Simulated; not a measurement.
Reactions of C6H5N, SMILES `N#CC1=CCC=C1`.

Calculated with an electronic-structure code (gas phase, PBE0-D4/def2-TZVP geometries, no zero-point term in ΔE). CCSD(T)/CBS adds triple-zeta CCSD(T) − MP2 to the extrapolated MP2 energy (def2 sets, frozen cores). This one scheme is used for every species, atoms too. No spin–orbit coupling; open shells (•) take unrestricted orbitals. Spin–orbit coupling would lower the free atoms: a little for C. One conformer a species, not always the lowest.

Order these by ΔE at CCSD(T)/CBS, lowest first. (Estimate.)
A. `N#CC1=CCC=C1` + H₂ → `C1=CCC=C1` + `C#N`
B. `N#CC1=CCC=C1` + `OC(O)O` → `N#COC(O)O` + `C1=CCC=C1`
C. `N#CC1=CCC=C1` + `C1CC1` → `N#CC1CC1` + `C1=CCC=C1`
D. `N#CC1=CCC=C1` → 6 C• + 5 H• + N•
E. `N#CC1=CCC=C1` + H–F → `FC1=CCC=C1` + `C#N`

A (-4.2 kcal/mol), C (+0.5 kcal/mol), E (+19.8 kcal/mol), B (+22.2 kcal/mol), D (+1375.3 kcal/mol).

Largest T1 diagnostic: 0.014, for `C#N`.

Wall-clock times of runs on species here: PBE0-D4/def2-TZVP vibrational analysis (10 runs), 0.15 s to 4.1 min each. They ran on 2 to 4 threads of Arm Neoverse V2 (where recorded). Some shared hosts; development build.
